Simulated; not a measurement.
Pu+, configuration [Hg] 5f6 6p4 7s1 7p2 (not the ground configuration).

Calculated with a radial shooting solver on a logarithmic mesh with Libxc functionals: Dirac Kohn-Sham, AM05, spin-unpolarised, spherical densities, point nucleus; open shells fill j = l - 1/2 first.

Energy parts (hartree):
| part | energy |
|---|---|
| total | -29676.2018 |
| kinetic | 36870.7399 |
| electron-nucleus | -77056.7152 |
| Hartree | 10993.5829 |
| exchange-correlation | -483.8094 |

Orbitals (lengths in bohr, moments of r in powers of bohr; <r^-3> diverges for s and p1/2; r(max) is where P^2 peaks):
| orbital | occ. | eigenvalue (hartree) | <1/r> | r(max) | <r^-3> |
|---|---|---|---|---|---|
| 1s1/2 | 2 | -4484.673 | 128.0 | 0.007799 | - |
| 2s1/2 | 2 | -844.8326 | 32.48 | 0.04695 | - |
| 2p1/2 | 2 | -815.0731 | 32.35 | 0.03331 | - |
| 2p3/2 | 4 | -658.5157 | 23.36 | 0.04252 | 38190 |
| 3s1/2 | 2 | -215.0490 | 11.78 | 0.1327 | - |
| 3p1/2 | 2 | -201.5595 | 11.67 | 0.1227 | - |
| 3p3/2 | 4 | -165.2816 | 9.283 | 0.1409 | 9557 |
| 3d3/2 | 4 | -144.1649 | 9.189 | 0.1081 | 1706 |
| 3d5/2 | 6 | -136.8937 | 8.720 | 0.1130 | 1296 |
| 4s1/2 | 2 | -55.79018 | 5.051 | 0.2950 | - |
| 4p1/2 | 2 | -49.68664 | 4.935 | 0.2907 | - |
| 4p3/2 | 4 | -40.11681 | 4.113 | 0.3260 | 2551 |
| 4d3/2 | 4 | -30.47079 | 3.938 | 0.3133 | 429.5 |
| 4d5/2 | 6 | -28.72376 | 3.772 | 0.3234 | 317.2 |
| 4f5/2 | 6 | -16.01931 | 3.515 | 0.2733 | 79.39 |
| 4f7/2 | 8 | -15.55547 | 3.453 | 0.2776 | 74.08 |
| 5s1/2 | 2 | -12.86399 | 2.258 | 0.6091 | - |
| 5p1/2 | 2 | -10.45571 | 2.143 | 0.6254 | - |
| 5p3/2 | 4 | -8.12361 | 1.834 | 0.6983 | 618.4 |
| 5d3/2 | 4 | -4.61642 | 1.611 | 0.7509 | 86.59 |
| 5d5/2 | 6 | -4.27094 | 1.548 | 0.7747 | 62.90 |
| 5f5/2 | 6 | -0.61545 | 1.021 | 0.9825 | 7.306 |
| 5f7/2 | 0 | -0.57511 | 0.9939 | 1.002 | 6.625 |
| 6s1/2 | 2 | -2.33152 | 0.9520 | 1.292 | - |
| 6p1/2 | 2 | -1.62370 | 0.8479 | 1.404 | - |
| 6p3/2 | 2 | -1.23226 | 0.7239 | 1.596 | 100.2 |
| 7s1/2 | 1 | -0.45288 | 0.3715 | 3.085 | - |
| 7p1/2 | 2 | -0.30491 | 0.3113 | 3.621 | - |
| 7p3/2 | 0 | -0.25306 | 0.2763 | 4.076 | 13.88 |

The highest occupied level is 7p1/2 at -8.297 eV. The configuration is held as typed, so some empty levels lie below it. The density falls to 0.001 e/bohr^3 at r = 5.36 bohr. Summed over all electrons, <r^2> = 95.60 bohr^2, which gives a Langevin (diamagnetic) susceptibility term of -75.7 x 10^-6 cm^3/mol.

Timing: the calculation behind this took 0.2 s on one thread (processor not recorded).
